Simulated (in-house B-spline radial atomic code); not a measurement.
Ionisation energies along the 18-electron series, configuration [Ne] 3s2 3p6, as differences of self-consistent energies. Dirac energy differences include first-order Breit, QED and recoil terms. NIST's values go from ground level to ground level; the uncertainty of those that are theory runs from under 0.1 % in few-electron ions to several per cent in heavy many-electron ones. Computed with a radial B-spline atomic code at the basis-set limit: Dirac-Hartree-Fock, average of the configuration, finite nuclei.

```
  ion  configuration after  ionisation energy (eV)  IE/(q+1)² (eV)  Breit and QED recoil part (eV)  tabulated value (eV)    tabulated kind  computed minus tabulated (eV)
Os58+         [Ne] 3s2 3p5                  6247.5          1.7947                         -8.5108                  6115  tabulated theory                            132
Ir59+         [Ne] 3s2 3p5                  6455.6          1.7932                         -8.9432                  6315  tabulated theory                            141
Pt60+         [Ne] 3s2 3p5                  6667.5          1.7919                         -9.3917                  6517  tabulated theory                            150
Au61+         [Ne] 3s2 3p5                  6883.2          1.7906                         -9.8569                  6724  tabulated theory                            159
Hg62+         [Ne] 3s2 3p5                  7102.9          1.7896                         -10.339                  6933  tabulated theory                            170
Tl63+         [Ne] 3s2 3p5                  7326.4          1.7887                         -10.839                  7146  tabulated theory                            180
Pb64+         [Ne] 3s2 3p5                  7553.9          1.7879                         -11.357                  7362  tabulated theory                            192
Bi65+         [Ne] 3s2 3p5                  7785.4          1.7873                         -11.894                  7580  tabulated theory                            205
Po66+         [Ne] 3s2 3p5                       ?               ?                               ?                     ?  tabulated theory                              ?
At67+         [Ne] 3s2 3p5                  8260.5          1.7864                         -13.027                  8030  tabulated theory                            231
Rn68+         [Ne] 3s2 3p5                  8504.2          1.7862                         -13.623                  8260  tabulated theory                            244
Fr69+         [Ne] 3s2 3p5                  8752.1          1.7861                         -14.241                  8500  tabulated theory                            252
Ra70+         [Ne] 3s2 3p5                  9004.1          1.7862                         -14.881                  8730  tabulated theory                            274
Ac71+         [Ne] 3s2 3p5                  9260.4          1.7863                         -15.543                  8970  tabulated theory                            290
Th72+         [Ne] 3s2 3p5                       ?               ?                               ?                     ?  tabulated theory                              ?
Pa73+         [Ne] 3s2 3p5                  9786.0          1.7871                         -16.938                  9460  tabulated theory                            326
 U74+         [Ne] 3s2 3p5                 10055.3          1.7876                         -17.672                  9720  tabulated theory                            335
Np75+         [Ne] 3s2 3p5                 10329.1          1.7883                         -18.432                  9970  tabulated theory                            359
Pu76+         [Ne] 3s2 3p5                       ?               ?                               ?                     ?  tabulated theory                              ?
Am77+         [Ne] 3s2 3p5                 10890.3            1.79                         -20.033                 10490  tabulated theory                            400
Cm78+         [Ne] 3s2 3p5                 11177.8           1.791                         -20.875                 10760  tabulated theory                            418
Bk79+         [Ne] 3s2 3p5                 11470.1          1.7922                         -21.747                 11020  tabulated theory                            450
Cf80+         [Ne] 3s2 3p5                 11767.1          1.7935                         -22.649                 11300  tabulated theory                            467
```

(1) Fill in the row of Po66+.

(2) Fill in the row of Th72+.

(3) Fill in the row of Pu76+.

Where a p, d or f electron is removed, the computed value is a mean over both j, so part of the spin-orbit splitting enters the gap to the tabulated one, beside averaging over terms, missing correlation and the tabulated value's own uncertainty.

## Answers

(1) ionisation energy (eV): 8020.9; IE/(q+1)² (eV): 1.7868; Breit and QED recoil part (eV): -12.451; tabulated value (eV): 7810; computed minus tabulated (eV): 211.

(2) ionisation energy (eV): 9521.0; IE/(q+1)² (eV): 1.7866; Breit and QED recoil part (eV): -16.228; tabulated value (eV): 9220; computed minus tabulated (eV): 301.

(3) ionisation energy (eV): 10607.4; IE/(q+1)² (eV): 1.7891; Breit and QED recoil part (eV): -19.219; tabulated value (eV): 10230; computed minus tabulated (eV): 377.

Run times: 46 timed runs behind this took 0.24 to 0.81 s of wall time each (median 0.42 s), on one thread (processor not recorded).
